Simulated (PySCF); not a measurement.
Screening by computed properties: pick the candidate that meets the target.

Each SMILES stands for a single optimised conformer of the isolated species, non-relativistic unless stated. Electronic properties by PySCF.

The conformers computed, where there is a choice (atom-mapped SMILES and torsion angles):
- `[CH3:1][C:2](=[O:3])[Si:4]([CH3:5])([SiH3:6])[SiH3:7]`: C1–C2–Si4–C5 -168°
- `[CH3:1][C@@H:2]([F:3])[C@H:4]1[CH2:5][CH2:6][Si@H:7]1[C:8](=[O:9])[OH:10]`: C1–C2–C4–C5 75°, C6–Si7–C8–O9 40°, H–O10–C8–Si7 -178°
- `[CH3:1][S:2][Si@@H:3]1[SiH2:4][SiH2:5][Si@H:6]1[O:7][SiH3:8]`: C1–S2–Si3–Si4 -67°, Si5–Si6–O7–Si8 44°
- `[O:1]=[CH:2][CH2:3][CH2:4][SiH2:5][SiH2:6][SiH3:7]`: O1–C2–C3–C4 16°, C2–C3–C4–Si5 -48°, C3–C4–Si5–Si6 99°, C4–Si5–Si6–Si7 -14°
- `[O:1]=[CH:2][SiH2:3][CH2:4][SiH2:5][SiH2:6][SiH3:7]`: O1–C2–Si3–C4 0°, C2–Si3–C4–Si5 18°, Si3–C4–Si5–Si6 -79°, C4–Si5–Si6–Si7 5°
- `[CH3:1][CH2:2][Si@@H:3]1[O:4][C@H:5]([O:6][CH3:7])[CH:8]=[C:9]1[F:10]`: C1–C2–Si3–O4 -178°, O4–C5–O6–C7 64°
- `[CH2:1]=[CH:2][CH2:3][SiH2:4][SiH2:5][O:6][SiH3:7]`: C1–C2–C3–Si4 -102°, C2–C3–Si4–Si5 -57°, C3–Si4–Si5–O6 173°, Si4–Si5–O6–Si7 -87°

(1) Wanted: HOMO–LUMO gap between 6 eV and 6.7 eV (PBE0/pcSseg-1) and smallest rotational constant above 0.77 GHz (GFN2-xTB), at GFN2-xTB geometries. Which candidate meets both?
A. `O=CCC[SiH2][SiH2][SiH3]`
B. `C=CC[SiH2][SiH2]O[SiH3]`
C. `CC[Si@@H]1O[C@H](OC)C=C1F`
D. `[Si@H]1([SiH2][SiH2][Si@H]1SC)O[SiH3]`
E. `O=C[SiH2]C[SiH2][SiH2][SiH3]`
F. `CC(=O)[Si](C)([SiH3])[SiH3]`
G. `C[C@@H](F)[C@H]1CC[Si@H]1C(=O)O`

## Answers

(1) A. Computed values:
| species | HOMO–LUMO gap | smallest rotational constant |
| --- | --- | --- |
| [Si@H]1([SiH2][SiH2][Si@H]1SC)O[SiH3] | 4.72 eV | 0.402 GHz |
| O=C[SiH2]C[SiH2][SiH2][SiH3] | 5.40 eV | 0.731 GHz |
| CC(=O)[Si](C)([SiH3])[SiH3] | 5.56 eV | 0.912 GHz |
| O=CCC[SiH2][SiH2][SiH3] | 6.41 eV | 0.812 GHz |
| C=CC[SiH2][SiH2]O[SiH3] | 6.51 eV | 0.520 GHz |
| C[C@@H](F)[C@H]1CC[Si@H]1C(=O)O | 6.80 eV | 0.680 GHz |
| CC[Si@@H]1O[C@H](OC)C=C1F | 7.45 eV | 0.604 GHz |

Timing: 7 timed runs behind this (PBE0/pcSseg-1 NMR shielding; inputs of 19 to 21 atoms) took 44 s to 2 min of wall time each (median 76 s), on one thread of Arm Neoverse N1 or Arm Neoverse V1. The hosts were shared with other jobs, which can slow a run.
